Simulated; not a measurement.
Task: The berkelium ion Bk4+, [Rn] 5f7. All-electron calculation, non-relativistic Kohn-Sham, LDA (Slater exchange, Perdew-Wang correlation), spin-polarised, spherical densities, point nucleus. Program: a radial shooting solver on a logarithmic mesh with Libxc functionals. Every spin shell is full or empty, so the densities are truly spherical. Functionals are evaluated on that one density, not self-consistently. Rank these exchange functionals by their error against the exact value of the orbitals, and give that value: LDA, PBE, RPBE, WC, EV93, APBE, Tao-Mo, MVS.

Result: Exact: -469.147 hartree. From best to worst, with 100 (|E| - |E exact|)/|E exact| (equal figures are ties): MVS +0.03, APBE +0.20, RPBE -0.24, PBE -0.34, EV93 -0.57, WC -0.58, Tao-Mo -0.84, LDA -3.50.

Time and hardware: the calculation behind this needed 0.23 s on one thread (processor not recorded).
